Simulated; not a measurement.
Reactions of CH9AlSi2 (`[SiH3][CH2][AlH][SiH3]`).

Computed with an electronic-structure code on PBE0-D4/def2-TZVP structures; ΔE is electronic, products minus reactants. CCSD(T)/CBS is the MP2 limit (def2-TZVPP, def2-QZVPP) plus CCSD(T) − MP2 in def2-TZVPP, frozen cores. This one scheme is used for every species. DFT in def2-TZVPP. B3LYP here is the variant with VWN-RPA as its local correlation; programs differ in this. For Ga, Ge, Sc outer-core shells are correlated without core-valence functions, which leaves a few kJ/mol of doubt a bond. Scalar relativity is left out up to krypton. Each species was taken in one conformer, which may not be the lowest.

```
                                                                                         reaction  CCSD(T)/CBS(def2) (kJ/mol)
                                  `[SiH3][CH2][AlH][SiH3]` + H₂S → `[SiH3]S` + `[CH3][AlH][SiH3]`                           ?
`[SiH3][CH2][AlH][SiH3]` + `C[O][Sc]([OH])[Cl]` → `C[O][Sc]([Cl])[O][SiH3]` + `[AlH2][CH2][SiH3]`                        -108
       `[SiH3][CH2][AlH][SiH3]` + `[NH2][GeH2][OH]` → `[OH][GeH2][NH][SiH3]` + `[CH3][AlH][SiH3]`                         -55
      `[SiH3][CH2][AlH][SiH3]` + `[NH2][AlH][OH]` → `[NH2][Al]([OH])[CH2][SiH3]` + `[AlH2][SiH3]`                           ?
                   `[SiH3][CH2][AlH][SiH3]` + `[OH][GeH]` → `[SiH3][O][GeH]` + `[CH3][AlH][SiH3]`                         -83
                        `[SiH3][CH2][AlH][SiH3]` + `[SiH3]S` → `[SiH3][AlH][S][SiH3]` + `C[SiH3]`                        -124
                                  `[SiH3][CH2][AlH][SiH3]` + `CCl` → `[SiH3][AlH][CH2]CCl` + SiH₄                          48
             `[SiH3][CH2][AlH][SiH3]` + `[OH][GaH][F]` → `[F][GaH][O][SiH3]` + `[CH3][AlH][SiH3]`                           ?
                 `[SiH3][CH2][AlH][SiH3]` + `OC[SiH2]S` → `[SiH3]OC[SiH2]S` + `[AlH2][CH2][SiH3]`                         -84
                       `[SiH3][CH2][AlH][SiH3]` + `B[SiH2]O` → `B[SiH2]OC[SiH3]` + `[AlH2][SiH3]`                         125
```

Question: Fill in the missing values. (Estimate.)

Answer: the program gave: `[SiH3][CH2][AlH][SiH3]` + H₂S → `[SiH3]S` + `[CH3][AlH][SiH3]`: -45.7 kJ/mol; `[SiH3][CH2][AlH][SiH3]` + `[NH2][AlH][OH]` → `[NH2][Al]([OH])[CH2][SiH3]` + `[AlH2][SiH3]`: -1.3 kJ/mol; `[SiH3][CH2][AlH][SiH3]` + `[OH][GaH][F]` → `[F][GaH][O][SiH3]` + `[CH3][AlH][SiH3]`: -95.3 kJ/mol.

Largest T1 diagnostic: 0.016, for `[OH][GeH]`.

Wall-clock times of runs on species here (3 to 14 atoms): PBE0-D4/def2-TZVPP single point (25 runs), 0.25 to 13 s each on 2 to 4 threads, plus one NVIDIA H100 GPU for one of the runs; MP2/def2-QZVPP single point (18 runs), 5.5 to 54 s each on 2 to 4 threads, plus one NVIDIA H100 GPU for one of the runs; PBE0-D4/def2-TZVP relaxation (25 runs), 0.6 to 78 s each on 2 to 4 threads, plus one NVIDIA H100 GPU for 2 of the runs; PBE0-D4/def2-TZVP vibrational analysis (21 runs), 2.9 s to 4.9 min each on 2 to 4 threads, plus one NVIDIA H100 GPU for 2 of the runs. They ran on various AMD EPYC, Arm Neoverse and Intel Xeon processors (where recorded). Some hosts and some GPUs were shared, and the program was a development build.
